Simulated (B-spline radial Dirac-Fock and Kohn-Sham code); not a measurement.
# Scattering functions of Lu⁺

System: Lu⁺ in the configuration 1s2 2s2 2p6 3s2 3p6 3d10 4s2 4p6 4d10 4f14 5s2 5p6 6s2, inside a Watson sphere of charge -1 and radius 2 Å (a model of the Madelung potential; inside it an electron's potential energy is raised by 7.2 eV).

Input of the calculation (task.json; shells as n, l, electrons):

```json
{"items": [{
  "Z": 71,
  "q": 1,
  "cfg": [[1, 0, 2], [2, 0, 2], [2, 1, 6], [3, 0, 2], [3, 1, 6], [3, 2, 10], [4, 0, 2], [4, 1, 6], [4, 2, 10], [4, 3, 14], [5, 0, 2], [5, 1, 6], [6, 0, 2]],
  "A": 175,
  "rrms": 5.37,
  "watson": [-1, 2.0],
  "do": ["scatter"],
  "s": [0.0, 0.05, 0.1, 0.15, 0.2, 0.25, 0.3, 0.35, 0.4, 0.45, 0.5, 0.6, 0.7, 0.8, 0.9, 1.0, 1.1, 1.2, 1.4, 1.6, 1.8, 2.0, 2.5, 3.0, 3.5, 4.0, 5.0, 6.0],
  "pz": [0, 0.1, 0.2, 0.3, 0.4, 0.5, 0.6, 0.8, 1.0, 1.2, 1.4, 1.6, 1.8, 2.0, 2.5, 3.0, 4.0, 5.0, 7.0, 10.0, 15.0, 20.0, 30.0, 40.0, 60.0, 100.0],
  "hv_scatter": [1000, 2000, 10000, 17479.3, 30000, 50000, 200000, 1000000]
}]}
```

Run with: `python xray_run.py task.json out`

Method: relativistic Hartree-Fock (Dirac-Fock) wave functions, averaged over the configuration. Computed with a radial B-spline solver. f₀ is the Fourier transform of the spherical electron density, S the Waller-Hartree incoherent function, and s = sin θ/λ. The electron scattering factor follows from the Mott-Bethe formula f_e = 0.023934 Å⁻¹·(Z − f₀)/s².

```
s (Å⁻¹)      f₀       S  f_e (Å)
      0  70.000   0.000        –
   0.05  68.915   1.477   19.964
    0.1  66.359   4.064   11.108
   0.15  63.295   6.555    8.196
    0.2  60.054   9.055    6.549
   0.25  56.706  11.468    5.474
    0.3  53.340  13.732    4.696
   0.35  50.065  15.875    4.090
    0.4  46.962  17.911    3.596
   0.45  44.076  19.826    3.182
    0.5  41.418  21.608    2.832
    0.6  36.728  24.803    2.279
    0.7  32.739  27.640    1.869
    0.8  29.323  30.235    1.559
    0.9  26.407  32.634    1.318
      1  23.947  34.860    1.126
    1.1  21.902  36.939    0.971
    1.2  20.220  38.895    0.844
    1.4  17.709  42.475    0.651
    1.6  15.939  45.590    0.515
    1.8  14.533  48.214    0.417
      2  13.274  50.386    0.345
    2.5  10.368  54.391    0.232
      3   8.006  57.202    0.168
    3.5   6.420  59.350    0.126
      4   5.465  61.052    0.098
      5   4.432  63.551    0.064
      6   3.660  65.251    0.045
```

f₀ starts at the number of electrons, 70, and has fallen to half at s ≈ 0.64 Å⁻¹. The sum of ⟨r²⟩ over the electrons is 63.37 bohr². For an ion f_e diverges as s goes to zero, because of the net charge.
